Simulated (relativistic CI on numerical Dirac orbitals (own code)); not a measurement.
# Sensitivity of the levels of Rg⁶⁵⁺ to α and to the nuclear radius

Method of calculation: Dirac-Coulomb-Breit CI, KLI orbitals optimised for each configuration, derivatives by finite differences, unscaled Slater integrals, QED left out (own radial code, finite nucleus).

Configuration list (outside the closed core [Ar] 3d10): 4s²4p⁶4d¹⁰, 4s²4p⁶4d⁹4f, 4s²4p⁵4d¹⁰4f, 4s4p⁶4d¹⁰4f, 4s²4p⁶4d⁹5s, 4s²4p⁶4d⁹5p. Double excitations out of closed p, d and f shells are left out; levels of such configurations are missing from the list, as are those of other unlisted configurations, and high levels can miss mixing partners.

With x = (α/α₀)² − 1 an excitation energy changes as ω = ω₀ + qx; K = 2q/ω₀ is the relative enhancement. Terms are leading LS components, so labels can repeat. The field-shift factor is F = δν/δ⟨r²⟩ for the transition from the lowest level.

Lowest level 4s²4p⁶4d¹⁰ ¹S0.

```
           Level  ω₀ (cm⁻¹)   q (cm⁻¹)       K  F (GHz/fm²)
4s²4p⁶4d⁹4f ³P°0    2996560      26490  0.0177          495
4s²4p⁶4d⁹4f ³P°1    3052656      35340  0.0232          501
4s²4p⁶4d⁹4f ³H°5    3095523      18070  0.0117          500
4s²4p⁶4d⁹4f ³D°2    3112404      25820  0.0166          501
4s²4p⁶4d⁹4f ³F°3    3151472      23970  0.0152          502
4s²4p⁶4d⁹4f ³G°4    3158813      21410  0.0136          504
4s²4p⁶4d⁹4f ³H°6    3428344     354200   0.207          614
4s²4p⁶4d⁹4f ¹D°2    3445949     360600   0.209          616
4s²4p⁶4d⁹4f ³F°4    3504245     358500   0.205          616
4s²4p⁶4d⁹4f ³G°5    3528916     357200   0.202          621
4s²4p⁶4d⁹4f ³D°3    3538711     359000   0.203          622
4s²4p⁶4d⁹4f ³D°1    3694154     475800   0.258          655
4s²4p⁶4d⁹4f ³H°4    4230590  1.219e+06   0.576          830
4s²4p⁶4d⁹4f ³F°2    4265107  1.225e+06   0.574          830
4s²4p⁶4d⁹4f ³G°3    4338986  1.226e+06   0.565          838
4s²4p⁶4d⁹4f ³P°2    4568110  1.558e+06   0.682          944
4s²4p⁶4d⁹4f ³H°5    4613623  1.557e+06   0.675          948
4s²4p⁶4d⁹4f ³F°3    4657727  1.562e+06   0.671          949
4s²4p⁶4d⁹4f ¹P°1    4668689  1.121e+06    0.48          843
4s²4p⁶4d⁹4f ³G°4    4673086  1.562e+06   0.668          951
4s²4p⁵4d¹⁰4f ³D1    7099207   1.48e+06   0.417         1270
4s²4p⁵4d¹⁰4f ³G4    7164289  1.479e+06   0.413         1270
4s²4p⁵4d¹⁰4f ³D2    7178646  1.492e+06   0.416         1280
```

At this charge energies of transitions that change n are usually good to better than 1 %, and those within a shell (Δn = 0) to a few per cent.
